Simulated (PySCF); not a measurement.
A species of formula C7H11FO2 has this rotational fingerprint, computed with PySCF 2.14.0, PBE0-D3(BJ)/def2-SVP geometry optimisation, gas phase:

- Rotational constants: A = 2398, B = 1068, C = 1016 MHz
- Dipole components: |μa| = 2.10 D, |μb| = 0.80 D, |μc| = 0.03 D
- Inertial defect: -186.44 u·Å²
- κ: -0.92

Task: Which candidate fits, each taken in the one conformer that was computed?
A. `[CH3:1][CH2:2][O:3][C:4]1=[CH:5][CH2:6][CH2:7][C@@H:8]([F:9])[O:10]1` with C1–C2–O3–C4 179°, C2–O3–C4–C5 -169°, C4–C5–C6–C7 -14°, C5–C6–C7–C8 44°, C6–C7–C8–F9 -178°, C7–C8–O10–C4 45°
B. `[CH2:1]=[C:2]([CH3:3])[C:4]1([F:5])[O:6][CH2:7][CH2:8][CH2:9][O:10]1` with C1–C2–C4–F5 -1°, C2–C4–O6–C7 175°, C4–O6–C7–C8 -54°, O6–C7–C8–C9 52°, C7–C8–C9–O10 -52°
C. `[CH3:1][O:2][C@@H:3]1[CH2:4][C@H:5]([F:6])[CH2:7][C@@H:8]2[O:9][C@H:10]12` with C1–O2–C3–C4 -165°, O2–C3–C4–C5 -177°, C3–C4–C5–F6 -173°, C4–C5–C7–C8 -41°, C5–C7–C8–O9 78°

Result: B. It is C=C(C)C1(F)OCCCO1, a near-prolate asymmetric top. The candidates at the same level (rigid rotor, commonest isotopes):

```json
{"SMILES": "CO[C@@H]1C[C@H](F)C[C@@H]2O[C@@H]21", "A (MHz)": "2229", "B (MHz)": "988.3", "C (MHz)": "749.4", "μa (D)": "1.18", "μb (D)": "0.85", "μc (D)": "2.98", "Δ (u·Å²)": "-63.74", "point group": "C1", "rotor": "asymmetric top"}
{"SMILES": "CCOC1=CCC[C@@H](F)O1", "A (MHz)": "2396", "B (MHz)": "829.8", "C (MHz)": "636.9", "μa (D)": "0.09", "μb (D)": "0.33", "μc (D)": "0.20", "Δ (u·Å²)": "-26.48", "point group": "C1", "rotor": "asymmetric top"}
{"SMILES": "C=C(C)C1(F)OCCCO1", "A (MHz)": "2398", "B (MHz)": "1068", "C (MHz)": "1016", "μa (D)": "2.10", "μb (D)": "0.80", "μc (D)": "0.03", "Δ (u·Å²)": "-186.44", "point group": "–", "rotor": "near-prolate asymmetric top"}
```

`CCOC1=CCC[C@@H](F)O1` has C 37 % too low; `CO[C@@H]1C[C@H](F)C[C@@H]2O[C@@H]21` has C 26 % too low. No structure here is proved a minimum.

Timing: 3 timed runs behind this (PBE0-D3(BJ)/def2-SVP geometry optimisation; inputs of 21 atoms) needed 3.1 to 5.7 min of wall time each, on one thread of Arm Neoverse V1 (where recorded). Some hosts were shared with other jobs, which can slow a run.
